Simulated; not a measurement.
Species: Ir+. Configuration: [Xe] 4f14 5d7 6p1 (not the ground configuration).

Calculated with a radial shooting solver on a logarithmic mesh with Libxc functionals: Dirac Kohn-Sham, LDA (Slater exchange, Perdew-Wang correlation), spin-unpolarised, spherical densities, finite nucleus; open shells fill j = l - 1/2 first; Fermi nuclear charge, rms radius 5.4032 fm.

Energy parts (hartree):
part                       energy
total                 -17843.9305
kinetic                20317.0241
electron-nucleus      -44756.3212
Hartree                 6933.7653
exchange-correlation    -338.3987

Orbitals (lengths in bohr, moments of r in powers of bohr; <r^-3> diverges for s and p1/2):
orbital  occ.  eigenvalue (hartree)    <r^-3>
1s1/2       2             -2790.389         -
2s1/2       2             -488.1370         -
2p1/2       2             -467.9059         -
2p3/2       4             -408.1618     18740
3s1/2       2             -114.4103         -
3p1/2       2             -105.2908         -
3p3/2       4             -92.21289      4307
3d3/2       4             -76.87269     749.9
3d5/2       6             -74.04386     628.4
4s1/2       2             -24.64887         -
4p1/2       2             -20.79595         -
4p3/2       4             -17.69370      1023
4d3/2       4             -11.35099     158.2
4d5/2       6             -10.77501     129.6
5s1/2       2              -3.94592         -
5p1/2       2              -2.73045         -
4f5/2       6              -2.69847     25.76
4f7/2       8              -2.58369     24.50
5p3/2       4              -2.22646     162.9
5d3/2       4              -0.63790     13.46
5d5/2       3              -0.59065     10.59
6s1/2       0              -0.53895         -
6p1/2       1              -0.32621         -
6p3/2       0              -0.28593     13.00
6d3/2       0              -0.09875    0.6960
6d5/2       0              -0.09622    0.5898
7p1/2       0              -0.09173         -
7p3/2       0              -0.08374     2.639
5f5/2       0              -0.03783  0.002730
5f7/2       0              -0.03782  0.002729

The highest occupied level is 6p1/2 at -8.877 eV. The configuration is held as typed, so some empty levels lie below it. The electron density at the nucleus is 1.813e+06 e/bohr^3.

Time and hardware: the calculation behind this took 0.27 s of wall time on one thread (processor not recorded).
